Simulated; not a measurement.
Question: Excited configurations of the actinium ion Ac25+: one electron is placed in a higher orbital outside [Kr] 4d10 4f14 5s2 5p1. The ground configuration is [Kr] 4d10 4f14 5s2 5p2. Method: Dirac Kohn-Sham, PBEsol, spin-unpolarised, spherical densities, point nucleus; open shells are shared between the two j in proportion to 2j + 1; computed with a radial shooting solver on a logarithmic mesh with Libxc functionals. Excitation = E - E(ground); binding = E(ion) - E, where the ion is the core of charge +26; n* = 26/sqrt(2 binding) in atomic units. These energies are relativistic, and a one-electron ion of charge +26 with no core already has n* below n in this formula (Dirac formula, point nucleus, mean over j: 5d 4.995, 5f 4.998, 6s 5.984, 6p 5.990, 6d 5.995, 6f 5.997, 7s 6.984, 7p 6.990, 7d 6.995, 7f 6.997). The quantum defect is therefore taken as that value minus n*, so that it holds no relativistic shift of the bare ion. Eigenvalue and <r> are those of j = l + 1/2.

| outer orbital | excitation (eV) | binding (eV) | n* | quantum defect | eigenvalue (eV) | <r> (bohr) |
|---|---|---|---|---|---|---|
| 5d | 119.96 | 614.58 | 3.869 | 1.127 | -595.94 | 0.7852 |
| 5f | 240.40 | 494.15 | 4.314 | 0.683 | -479.88 | 0.8554 |
| 6p | 296.33 | 438.22 | 4.581 | 1.409 | -421.27 | 1.217 |
| 6d | 353.26 | 381.28 | 4.911 | 1.084 | -371.65 | 1.309 |
| 6f | 411.52 | 323.03 | 5.336 | 0.661 | -315.55 | 1.428 |
| 7s | 415.58 | 318.96 | 5.370 | 1.614 | -313.28 | 1.680 |
| 7p | 440.25 | 294.30 | 5.590 | 1.399 | -284.44 | 1.811 |
| 7d | 472.13 | 262.41 | 5.920 | 1.074 | -256.31 | 1.938 |
| 7f | 505.44 | 229.10 | 6.336 | 0.661 | -224.14 | 2.102 |

Estimate the row for 6s.

Answer: excitation (eV) 251.19; binding (eV) 483.35; n* 4.362; quantum defect 1.622; eigenvalue (eV) -473.88; <r> (bohr) 1.114. The Delta-SCF ionisation energy is 734.54 eV (NIST Atomic Spectra Database: 780 eV, theoretical). Self-interaction in the functional shifts the binding energies and quantum defects, so they are the method's values and not measured ones. Spin polarisation and multiplet splitting are left out, so open shells lie too high by an amount that depends on their filling. Sharing an open shell by 2j + 1 raises it above the true ground level by a part of the spin-orbit splitting, which enters the differences from NIST.

Beside tabulated values, note that spin-unpolarised runs miss the spin-polarisation part of the exchange energy of open shells.

Run times: 12 timed runs behind this took 0.19 to 0.23 s of wall time each (median 0.22 s), on one thread (processor not recorded).
